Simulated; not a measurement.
Excited configurations of the bohrium ion Bh+: one electron is placed in a higher orbital outside [Rn] 5f14 6d4 7s1. The ground configuration is [Rn] 5f14 6d4 7s2. All-electron calculation, scalar-relativistic Kohn-Sham, PBEsol, spin-unpolarised, spherical densities, finite nucleus; Fermi nuclear charge, rms radius 5.97 fm (estimated from 0.836 A^(1/3) + 0.57 fm). Program: a radial shooting solver on a logarithmic mesh with Libxc functionals. Excitation = E - E(ground); binding = E(ion) - E, where the ion is the core of charge +2; n* = 2/sqrt(2 binding) in atomic units, and the quantum defect is n - n*.

| outer orbital | excitation (eV) | binding (eV) | eigenvalue (eV) | <r> (bohr) |
|---|---|---|---|---|
| 6f | 15.263 | 3.622 | -2.491 | 8.121 |
| 7p | 8.163 | 10.722 | -7.965 | 3.751 |
| 7d | 13.589 | 5.295 | -3.881 | 6.498 |
| 7f | 16.383 | 2.502 | -1.844 | 13.77 |

The Delta-SCF ionisation energy is 18.885 eV (NIST Atomic Spectra Database: 17.5 eV, semi-empirical). Self-interaction in the functional shifts the binding energies and quantum defects, so they are the method's values and not measured ones. Spin polarisation and multiplet splitting are left out, so open shells lie too high by an amount that depends on their filling. Spin-orbit splitting is averaged out at the scalar-relativistic level.

Beside tabulated values, note that spin-unpolarised runs miss the spin-polarisation part of the exchange energy of open shells, and scalar-relativistic runs lack spin-orbit coupling.

Time and hardware: 6 timed runs behind this took 0.2 to 0.24 s of wall time each (median 0.21 s), on one thread (processor not recorded).
